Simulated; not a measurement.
O IV, configuration [He] 2s2 2p1.

Method: scalar-relativistic Kohn-Sham, SOGGA, spin-polarised, spherical densities, point nucleus; open shells are filled with parallel spins first; computed with a radial shooting solver on a logarithmic mesh with Libxc functionals.

Energy parts (hartree):
total: -70.93463
kinetic: 70.92082
electron-nucleus: -157.11433
Hartree: 21.66353
exchange-correlation: -6.40465

Orbitals (lengths in bohr, moments of r in powers of bohr; r(90%) holds 90 % of the orbital's charge):
1s up: occ. 1; eigenvalue (hartree) -21.49522; r(90%) 0.357
1s down: occ. 1; eigenvalue (hartree) -21.45268; r(90%) 0.357
2s up: occ. 1; eigenvalue (hartree) -2.95387; r(90%) 1.51
2s down: occ. 1; eigenvalue (hartree) -2.84543; r(90%) 1.53
2p up: occ. 1; eigenvalue (hartree) -2.42469; r(90%) 1.50
2p down: occ. 0; eigenvalue (hartree) -2.30902; r(90%) 1.53

The highest occupied level is 2p up at -65.979 eV. The density falls to 0.001 e/bohr^3 at r = 2.33 bohr. Spin moment in Bohr magnetons: 1.

Timing: the calculation behind this took 0.09 s of wall time on one thread (processor not recorded).
